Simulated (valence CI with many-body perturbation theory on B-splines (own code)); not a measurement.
Values are calculated unless marked as measured or tabulated.
# No XCVIII: what the settings do

Method: valence CI with perturbative core correlation (CI+MBPT): three valence electrons over a frozen Dirac-Fock core [He], a basis of 6 s, 6 p, 5 d, 3 f, 1 g functions for each j, with the one-electron correlation potential Σ1, the two-electron term Σ2, the three-electron term Σ3, Breit, model QED; selected CI, second order for the rest, scaled by the run's own slope (own B-spline code, finite nucleus).

No measured spectrum was set against this ion. As an estimate, large intervals hold to a few tenths of a per cent, small ones and those within an open d or f shell to about a per cent.

The reference run has the lowest level (2s^2 2p1/2) J=1/2 and an ionisation energy of 41189.1 eV. Its largest variational space holds 3108 state functions.

Levels are named by their leading jj configuration (3d3/2^4 stands for four electrons in 3d with j = 3/2), which in mixed levels can hold well under half, so a name can repeat and another be missing. Letters in brackets count levels of one name in rising energy.

Changed runs:
A. correlating orbitals by l 3 3 3 2 1 → 4 6 3 2 3
B. size limit of the variational space 10000 → 3000; second order for the rest on → off; QED terms on → off
C. hole-hole ladder in Σ2 on → off; Breit term on → off; QED terms on → off
D. factor on the speed of light 1 → 1.1 (bad on purpose)

Excitation energies of the reference run in × 10³ cm⁻¹, and shifts in cm⁻¹:

```
                     Level  Reference       A        B         C          D
        (2s 2p1/2^2) J=1/2     3916.9    -120  +471576    -90330    -311203
        (2s^2 2p3/2) J=3/2      55531    -402    +2780   +651899  -13669131
(2s 2p1/2 2p3/2) J=3/2 [a]      58260    -129  +467981   +636795  -13853590
    (2s 2p1/2 2p3/2) J=5/2      58588    -722  +467637   +904311  -13800395
(2s 2p1/2 2p3/2) J=3/2 [b]      59610    -550  +468680   +748242  -13875012
    (2s 2p1/2 2p3/2) J=1/2      59635    -583  +468700   +628336  -13897530
     (2p1/2^2 2p3/2) J=3/2      63574    -458  +932537   +610277  -14159524
        (2s 2p3/2^2) J=5/2     113973    -665  +464344  +1430800  -27538892
        (2s 2p3/2^2) J=1/2     115393    -661  +465282  +1177798  -27611816
        (2s 2p3/2^2) J=3/2     115404    -687  +465539  +1315004  -27618235
     (2p1/2 2p3/2^2) J=3/2     118417    -591  +939193  +1318939  -27776463
     (2p1/2 2p3/2^2) J=5/2     118550    -788  +939067  +1545858  -27730137
    Ionisation energy (eV)    41189.1  -0.062    +12.9    +124.1    -1879.3
```

Timing: 5 timed runs behind this took 2.5 to 4.3 s of wall time each (median 3.9 s), on one thread of Arm Neoverse V2. The hosts were shared with other jobs, which can slow a run.
